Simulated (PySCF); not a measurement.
SiOF2, SMILES [Si](F)(=O)F. Atoms are numbered in the order given.

```xyz
4

Si     0.0000     0.0000     0.1307
O      0.0000     0.0000     1.6353
F      0.0000     1.2436    -0.8284
F      0.0000    -1.2436    -0.8284
```

The structure is a stationary point at B3LYP-D3(BJ)/def2-TZVP.

Computed with PBE/def2-TZVPD (PySCF).

Mulliken values depend strongly on the basis, most of all with diffuse functions as here. Atomic charges (e):

```json
[
 {"atom": "Si1", "meta-Löwdin": "1.64", "Mulliken": "0.74", "IAO": "1.74"},
 {"atom": "O2", "meta-Löwdin": "-0.74", "Mulliken": "-0.43", "IAO": "-0.79"},
 {"atom": "F3", "meta-Löwdin": "-0.45", "Mulliken": "-0.15", "IAO": "-0.48"},
 {"atom": "F4", "meta-Löwdin": "-0.45", "Mulliken": "-0.15", "IAO": "-0.48"}
]
```
